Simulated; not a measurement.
The cluster Sn2H2⁻. Total charge -1; doublet. Geometry relaxed at PBE-D4/def2-TZVPD.

```xyz
4

Sn   -1.126    0.621    0.599
Sn    1.026   -0.885   -0.418
H     0.260   -1.268   -2.017
H    -0.161    1.532    1.836
```

In the def2 sets Sn takes a core potential; there is no spin–orbit coupling. The structure comes from a short search, and lower isomers may exist.

Q: Estimate the harmonic wavenumbers at UKS PBE-D4/def2-TZVPD (unscaled). Is this a minimum?

A: 104, 295, 342, 381, 1515, 1529 cm⁻¹. Yes, no mode is imaginary beyond noise. Zero-point energy 24.9 kJ/mol. Run time 25 s (4 threads of Arm Neoverse V2 on a shared host).
